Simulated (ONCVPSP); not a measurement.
# U: excitation energies, all-electron against ONCV

ONCVPSP 4.0.1 input, shortened (lines: element, Z, core and valence counts, functional; n l f; lmax; l rc ep ncon nbas qcut; lloc lpopt rc5 dvloc0; l nproj debl; icmod fcfact rcfact), PBE, scalar-relativistic:

```
  U 92.00   13    5        4      upf
    1    0    2.00
    2    0    2.00
    2    1    6.00
    3    0    2.00
    3    1    6.00
    3    2   10.00
    4    0    2.00
    4    1    6.00
    4    2   10.00
    4    3   14.00
    5    0    2.00
    5    1    6.00
    5    2   10.00
    5    3    2.50
    6    0    2.00
    6    1    6.00
    6    2    1.50
    7    0    2.00
    3
    0    2.00    0.00    5   10    4.50
    1    2.60    0.00    4    8    5.50
    2    2.60    0.00    3    6    3.50
    3    1.65    0.00    3    7   12.50
    4    5    1.65    6.00
    0    2    3.40
    1    2    1.30
    2    3    3.10
    3    2    1.90
    1    0.50    0.00
```

Energies are relative to the spin-unpolarised reference configuration 5f2.5 6s2 6p6 6d1.5 7s2; without spin polarisation the order of configurations can differ from experiment.

| valence configuration | charge | ΔE all-electron (eV) | error AE − PS (meV) |
| --- | --- | --- | --- |
| 5f3 6s2 6p6 6d1 7s1 | +1 | 5.909 | -36 |
| 5f3 6s2 6p6 6d1 7s0 | +2 | 17.957 | -37 |
| 5f4 6s2 6p6 6d0 7s2 | 0 | -0.911 | -156 |

Problem. What are ΔE and the potential's error for 5f3 6s2 6p6 6d1 7s2?

Solution. ΔE = -0.798 eV all-electron; the error (AE − PS) is -37 meV.

Run time: the ONCVPSP run behind this took 5.9 s of wall time on one thread (processor not recorded).
